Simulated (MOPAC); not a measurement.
Job for MOPAC: PM7 on BH6N (SMILES B.N), a point of a bond scan (R = 0.914 Å).

```
PM7 1SCF PRECISE CHARGE=0 THREADS=1
BH6N

B      0.24110658 1     0.71646625 1     0.54143343 1
H      1.06053104 1     0.26654095 1     1.30683230 1
H      0.69017431 1     1.54276761 1    -0.21704457 1
H     -0.78508878 1     1.06009332 1     1.07861883 1
N     -0.18885986 1    -0.56121119 1    -0.42410721 1
H     -0.54303324 1    -1.24196845 1     0.07302773 1
H      0.61665346 1    -0.92530833 1    -0.92480236 1
H     -0.88339810 1    -0.28033829 1    -1.11028583 1
```

It printed:

```
*******************************************************************************
 **                                                                           **
 **                              MOPAC v23.2.5                                **
 **                                                                           **
 *******************************************************************************
 ** MOPAC's Digital Object Identifier: https://doi.org/10.5281/zenodo.6511958 **
 **                                                                           **
 ** Please cite the open-source release paper for use of this MOPAC version:  **
 ** J. E. Moussa and J. J. P. Stewart (2026)                                  **
 ** MOPAC: An open-source semiempirical molecular orbital program             **
 ** J. Open Source Softw., 11(119), 8025, https://doi.org/10.21105/joss.08025 **
 *******************************************************************************

                              PM7 CALCULATION RESULTS

 *******************************************************************************
 *  PM7        - The PM7 Hamiltonian to be used
 *
 *
 *
 *                 CHARGE ON SYSTEM = 0
 *
 *
 *
 *  PRECISE    - TIGHTER CRITERIA TO BE USED
 *  1SCF       - DO 1 SCF AND THEN STOP
 *  THREADS=1  - MULTI-THREADING NOT USED
 *  T=         - A TIME OF 172800.0 SECONDS REQUESTED
 *  DUMP=N     - RESTART FILE WRITTEN EVERY 7200.0 SECONDS REQUESTED
 *******************************************************************************
PM7 1SCF PRECISE CHARGE=0 THREADS=1
 BH6N

   ATOM   CHEMICAL          X               Y               Z
  NUMBER   SYMBOL      (ANGSTROMS)     (ANGSTROMS)     (ANGSTROMS)

     1       B          0.24110658  *   0.71646625  *   0.54143343  *
     2       H          1.06053104  *   0.26654095  *   1.30683230  *
     3       H          0.69017431  *   1.54276761  *  -0.21704457  *
     4       H         -0.78508878  *   1.06009332  *   1.07861883  *
     5       N         -0.18885986  *  -0.56121119  *  -0.42410721  *
     6       H         -0.54303324  *  -1.24196845  *   0.07302773  *
     7       H          0.61665346  *  -0.92530833  *  -0.92480236  *
     8       H         -0.88339810  *  -0.28033829  *  -1.11028583  *



          CARTESIAN COORDINATES

    NO.       ATOM           X           Y           Z

     1         B          0.2411      0.7165      0.5414
     2         H          1.0605      0.2665      1.3068
     3         H          0.6902      1.5428     -0.2170
     4         H         -0.7851      1.0601      1.0786
     5         N         -0.1889     -0.5612     -0.4241
     6         H         -0.5430     -1.2420      0.0730
     7         H          0.6167     -0.9253     -0.9248
     8         H         -0.8834     -0.2803     -1.1103

 General Reference for PM7:
 "Optimization of Parameters for Semiempirical Methods VI: More Modifications to the
 NDDO Approximations and Re-optimization of Parameters", J. J. P. Stewart, J. Mol. Mod., 1:32, 19 (2013)
 https://link.springer.com/article/10.1007/s00894-012-1667-x

           Empirical Formula: H6 N B  =     8 atoms



      MOLECULAR POINT GROUP   :   Cs


      RHF CALCULATION, NO. OF DOUBLY OCCUPIED LEVELS = 7


 -------------------------------------------------------------------------------
 PM7 1SCF PRECISE CHARGE=0 THREADS=1
 BH6N



     1SCF WAS SPECIFIED, SO BFGS WAS NOT USED
     SCF FIELD WAS ACHIEVED


                              PM7 CALCULATION
                                                       MOPAC v23.2.5 Linux




          FINAL HEAT OF FORMATION =        -15.20873 KCAL/MOL =     -63.63333 KJ/MOL


          COSMO AREA              =         77.33 SQUARE ANGSTROMS
          COSMO VOLUME            =         58.20 CUBIC ANGSTROMS

          IONIZATION POTENTIAL    =         10.770720 EV
          HOMO LUMO ENERGIES (EV) =        -10.771  1.595
          NO. OF FILLED LEVELS    =          7
          MOLECULAR WEIGHT        =         30.8641         POINT GROUP:  Cs

          MOLECULAR DIMENSIONS (Angstroms)

            Atom       Atom       Distance
            H     7    H     4     3.14967
            H     8    H     2     2.98094
            H     6    H     3     2.78936


          SCF CALCULATIONS        =          1





   ATOM   CHEMICAL          X               Y               Z
  NUMBER   SYMBOL      (ANGSTROMS)     (ANGSTROMS)     (ANGSTROMS)

     1       B          0.24110658  *   0.71646625  *   0.54143343  *
     2       H          1.06053104  *   0.26654095  *   1.30683230  *
     3       H          0.69017431  *   1.54276761  *  -0.21704457  *
     4       H         -0.78508878  *   1.06009332  *   1.07861883  *
     5       N         -0.18885986  *  -0.56121119  *  -0.42410721  *
     6       H         -0.54303324  *  -1.24196845  *   0.07302773  *
     7       H          0.61665346  *  -0.92530833  *  -0.92480236  *
     8       H         -0.88339810  *  -0.28033829  *  -1.11028583  *

                             CARTESIAN COORDINATES

   1    B        0.241106580     0.716466250     0.541433430
   2    H        1.060531040     0.266540950     1.306832300
   3    H        0.690174310     1.542767610    -0.217044570
   4    H       -0.785088780     1.060093320     1.078618830
   5    N       -0.188859860    -0.561211190    -0.424107210
   6    H       -0.543033240    -1.241968450     0.073027730
   7    H        0.616653460    -0.925308330    -0.924802360
   8    H       -0.883398100    -0.280338290    -1.110285830


           Empirical Formula: H6 N B  =     8 atoms



      MOLECULAR POINT GROUP   :   Cs


                  EIGENVALUES
 -38.95445 -18.80944 -18.41467 -16.44408 -12.70872 -10.78103 -10.77072   1.59491
   3.40804   4.34015   4.42414   4.80239   5.29691   9.06977


              NET ATOMIC CHARGES AND DIPOLE CONTRIBUTIONS

  ATOM NO.   TYPE          CHARGE      No. of ELECS.   s-Pop       p-Pop
    1          B          -0.566440        3.5664     0.63811     2.92833
    2          H           0.042492        0.9575     0.95751
    3          H           0.042141        0.9579     0.95786
    4          H           0.042492        0.9575     0.95751
    5          N          -0.290336        5.2903     1.47661     3.81373
    6          H           0.229566        0.7704     0.77043
    7          H           0.250042        0.7500     0.74996
    8          H           0.250042        0.7500     0.74996
 DIPOLE           X         Y         Z       TOTAL
 POINT-CHG.    -1.116    -3.401    -2.802     4.546
 HYBRID        -0.311    -0.899    -0.609     1.129
 SUM           -1.427    -4.300    -3.411     5.671


          ATOMIC ORBITAL ELECTRON POPULATIONS

     Atom    s        px        py        pz
    1  B   0.63811   1.14799   0.80976   0.97058
    2  H   0.95751
    3  H   0.95786
    4  H   0.95751
    5  N   1.47661   1.21997   1.32406   1.26970
    6  H   0.77043
    7  H   0.74996
    8  H   0.74996

 **********************
 *                    *
 * JOB ENDED NORMALLY *
 *                    *
 **********************




 == MOPAC DONE ==
```

The run finished.

Cost: very roughly 0.05 core-seconds.
